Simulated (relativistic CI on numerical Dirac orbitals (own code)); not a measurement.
## Sg³⁺ (6d3) in a crystal field

Calculated by Dirac-Coulomb-Breit CI, orbitals from a KLI potential per configuration, a model potential for QED, valence Slater integrals scaled by 0.65, one configuration in a parametric crystal field (own radial code).

Field parameters in Wybourne normalisation: Td as Oh with Dq negative (B⁴₀ = 21Dq, B⁴₄ = √(5/14) B⁴₀). The field is a parameter set, without covalency.

S is read from ⟨S²⟩ = S(S + 1).

Levels (cm⁻¹, degeneracy): 0 (4), 7002 (2), 9443 (4), 10332 (4), 12357 (2), 12895 (4), 13277 (2), 14330 (2), 15361 (2), 15818 (4), 17070 (4), 21930 (2).

(1) Which field gives this pattern?
A. Td, 10Dq = -6550 cm⁻¹
B. Td, 10Dq = -9100 cm⁻¹
C. Td, 10Dq = -14200 cm⁻¹

## Answers

(1) B. Td, 10Dq = -9100 cm⁻¹, ground level with S = 1.15.
